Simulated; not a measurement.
Correlation energies from several functionals, in hartree. Species: S+ [Ne] 3s2 3p3; Rg [Rn] 5f14 6d10 7s1; Ca13+ [He] 2s2 2p3. Method: non-relativistic Kohn-Sham, exchange-only PBE, spin-polarised, spherical densities, point nucleus; computed with a radial shooting solver on a logarithmic mesh with Libxc functionals. Every spin shell is full or empty, so the densities are truly spherical. Functionals are evaluated on that one density, not self-consistently.

functional,S+,Rg,Ca13+
PW92,-1.1559,-12.083,-0.65623
VWN5,-1.1619,-12.129,-0.65940
PZ,-1.1504,-12.100,-0.64432
Wigner,-0.69780,-6.0190,-0.29372
Chachiyo,-1.1325,-11.964,-0.63640
PBE,-0.53991,-7.3451,-0.21801
PBEsol,-0.63431,-8.1586,-0.26793
PW91,-0.59494,-7.8445,-0.26228
AM05,-1.0470,-11.465,-0.58829
OP (B88),-0.56262,-6.1151,-0.27047
TPSS,-0.54576,-7.3385,-0.22375
revTPSS,-0.56017,-7.3891,-0.22900
SCAN,-0.53906,-7.3986,-0.22451
r2SCAN,-0.54413,-7.3972,-0.22662
B95,-0.62881,-9.1850,-0.30691

Cost: 3 timed runs behind this took 0.08 to 0.33 s of wall time each, on one thread (processor not recorded).
